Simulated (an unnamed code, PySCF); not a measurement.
Species: CH$_{3}$BO (charge 0, singlet). SMILES: [BH3-]C#[O+]
Coordinates optimised at B3LYP-D3(BJ)/def2-TZVP (unnamed code):
```
B
H 1 1.2065
H 1 1.2065 2 113.74
H 1 1.2065 2 113.74 3 -132.37
C 1 1.5197 2 104.76 4 -113.81
O 5 1.1287 2 147.44 1 180.00
```

PBE beside other levels, property by property. Correlated levels leave the core frozen unless marked. UHF or UKS for open shells. Spin-orbit coupling is left out. Non-relativistic. CBS marks a two-point X^-3 extrapolation of the correlation energy; Hartree-Fock from the larger set. The bracket is a focal-point correction in the basis named. Rows marked 298 K are enthalpies with B3LYP-D3(BJ) harmonic zero-point and thermal terms from PySCF. Atomisation energies are electronic, to ground-state atoms; the column to compare with has the core term from cc-pwCVTZ added, other frozen-core levels have none. Anions need diffuse functions, of which def2-TZVPD holds fewer than the aug- sets. The coupled-cluster column (unnamed code) is a level with limits of its own: (a) RI-MP2/CBS(aug-cc-pVTZ,aug-cc-pVQZ)+[CCSD(T)-MP2]/aug-cc-pVTZ; (b) CCSD(T)/CBS(cc-pVTZ,cc-pVQZ).

| property | PBE/def2-TZVPD (unnamed code) | M06-2X/def2-TZVPD (PySCF) | B2PLYP/def2-TZVPD (unnamed code) | CCSD(T)/cc-pVDZ (unnamed code) | coupled cluster |
|---|---|---|---|---|---|
| deprotonation enthalpy (B-H bond), 298 K, to [BH2-2]C#[O+] + H+ (kcal/mol) | 362.4 | 363.6 | 364.5 | 376.9 | 364.3 (a) |
| atomisation energy (kcal/mol) | 587.3 | 569.4 | 564.7 | 526.9 | 567.1 (b) |
| B-H bond dissociation enthalpy, 298 K, to [BH2-]C#[O+] + H atom (kcal/mol) | 75.1 | 75.4 | 75.6 | 76.0 | 78.8 (a) |

As the rows show:
- deprotonation enthalpy (B-H bond), 298 K, to [BH2-2]C#[O+] + H+: PBE lies 1.9 kcal/mol below coupled cluster.
- atomisation energy: PBE lies 20.2 kcal/mol above coupled cluster.
- B-H bond dissociation enthalpy, 298 K, to [BH2-]C#[O+] + H atom: PBE lies 3.7 kcal/mol below coupled cluster.
